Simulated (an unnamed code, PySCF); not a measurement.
Torsion C1–O2–Ge3–N4 in CH5GeNO (SMILES C[O][Ge][NH2]); at each angle all else is relaxed with GFN2-xTB, and the levels are single points there.
Geometry at 180° (charge 0, multiplicity 1):
```xyz
9

C     -1.71086    -0.07350     0.28714
O     -0.36775     0.19999     0.00275
Ge     1.11348     0.01286     1.03115
N      2.17246     0.62969    -0.29473
H     -2.29726     0.84328     0.17444
H     -1.85957    -0.45799     1.30102
H     -2.08641    -0.81562    -0.42371
H      3.17274     0.74363    -0.26150
H      1.81018     0.91143    -1.19337
```
Energies count from the point at 180°.

Correlated levels freeze the cores. Filled d and f shells under p-block atoms count as core. CBS: X⁻³ extrapolation of the correlation energy, Hartree–Fock from the larger set. Rows in 6-31G* carry no dispersion term and start afresh at each structure (6-31G* with six Cartesian d functions); the Pople sets are all-electron and without relativity.

Codes used: the unnamed code with Gaussian orbitals; PySCF for 6-31G* rows, the dispersion terms. Each number belongs to the level named beside it.

Energies in kcal/mol.

| dihedral (°) | HF/cc-pVQZ | BLYP-D4/def2-TZVPP | BP86/6-31G* | SCS-MP2/cc-pVQZ | CCSD/cc-pVTZ | MP2/CBS(cc-pVTZ, cc-pVQZ) + ΔCCSD(T)/cc-pVTZ |
|---|---|---|---|---|---|---|
| 0 | 1.15 | 1.44 | 2.31 | 1.52 | 1.46 | 1.40 |
| 30 | 1.82 | 2.25 | 3.11 | 2.35 | 2.26 | 2.25 |
| 60 | 5.23 | 6.41 | 7.50 | 6.49 | 6.53 | 6.54 |
| 150 | 1.29 | 1.25 | 1.40 | 1.46 | 1.43 | 1.43 |
| 180 | 0.00 | 0.00 | 0.00 | 0.00 | 0.00 | 0.00 |
| 210 | 1.29 | 1.25 | 1.40 | 1.46 | 1.43 | 1.43 |
| 300 | 5.23 | 6.42 | 7.51 | 6.50 | 6.54 | 6.54 |
| 330 | 1.81 | 2.25 | 3.12 | 2.35 | 2.26 | 2.25 |
